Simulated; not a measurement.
Reaction (formal hydrolysis of a C–B bond): `NB(O)C1C=C1` + H₂O → `OC1C=C1` + `NBO`

Program: an electronic-structure code. Geometries: PBE0-D4/def2-TZVP. ΔE: electronic, gas phase. CCSD(T)/CBS adds triple-zeta CCSD(T) − MP2 to the extrapolated MP2 energy (def2 sets, frozen cores). This one scheme is used for every species. DFT in def2-TZVPP. One conformer a species, not always the lowest.

`NB(O)C1C=C1`:

Z-matrix (Å, degrees):
```
C
C 1 1.518
B 1 1.562 2 120.9
C 1 1.518 2 49.9 3 -106.1
H 1 1.096 2 116.2 3 150.8
H 2 1.076 1 144.0 3 -71.5
O 3 1.376 1 117.6 2 -28.9
N 3 1.411 1 120.2 2 151.1
H 4 1.076 1 144.0 2 177.6
H 7 0.958 3 114.2 1 -179.9
H 8 1.005 3 125.1 1 -180.0
H 8 1.004 3 121.5 1 0.0
```

H₂O:

Z-matrix (Å, degrees):
```
O
H 1 0.960
H 1 0.960 2 105.1
```

`OC1C=C1`:

Cartesian coordinates in Å:
```
O -0.201 1.148 1.042
C -0.350 -0.059 0.337
C 0.874 -0.720 -0.131
C 0.146 -0.173 -1.054
H -1.051 1.595 1.059
H -1.207 -0.640 0.683
H 1.775 -1.239 0.154
H 0.014 0.088 -2.091
```

`NBO`:

Cartesian coordinates in Å:
```
N -1.046 0.094 -0.194
B 0.255 -0.088 0.279
O 1.304 0.113 -0.582
H -1.246 0.366 -1.142
H -1.856 -0.036 0.382
H 0.437 -0.414 1.422
H 2.153 -0.035 -0.166
```

```tsv
level	ΔE (kJ/mol)
PBE-QIDH	55.1
CCSD(T)/def2-TZVPP	58.6
```

Question: What does CCSD(T)/CBS give? (An estimate is asked.)

Answer: Computed: +61.9 kJ/mol. The listed levels differ from it by -6.8, -3.3 kJ/mol.

Question: What do rigid-rotor, harmonic-oscillator terms from PBE0-D4/def2-TZVP frequencies (298.15 K, 1 bar) make of the CCSD(T)/CBS value? (Estimate.)

Answer: The calculation gave: ΔZPE = +3.0 kJ/mol, ΔH = +61.3 kJ/mol, ΔS = 13 J/(mol·K), ΔG = +57.3 kJ/mol.

Largest T1 diagnostic among the species: 0.012.

Leaving LDA and LC-ωPBE aside and taking each functional with its dispersion term where it has one, the values, not all of them listed here, spread over 8.1 kJ/mol, from CAM-B3LYP-D4 to PBE-QIDH. From BLYP to BHLYP (50 % exact exchange), in def2-TZVPP and without D4, ΔE moves by +5.3 kJ/mol.

CCSD(T)/CBS has its own doubt, a few kJ/mol and more with outer-core shells, so smaller differences from it don't rank the levels.

Wall-clock times of runs on species here (3 to 12 atoms): PBE0-D4/def2-TZVPP single point (4 runs), 0.2 to 2.5 s each; LC-wPBE/def2-TZVPP single point (3 runs), 1.6 to 2.3 s each; CAM-B3LYP-D4/def2-TZVPP single point (4 runs), 0.25 to 2.9 s each; PBE0-D4/def2-TZVP relaxation (4 runs), 0.8 to 23 s each; CCSD(T)/def2-TZVPP single point (4 runs), 0.3 s to 3.2 min each; PBE0-D4/def2-TZVP vibrational analysis (4 runs), 0.8 s to 2.5 min each. They ran on 2 to 4 threads of Arm Neoverse V2 or Intel Xeon Platinum 8375C (where recorded). Some hosts were shared with other jobs. The program was a development build.
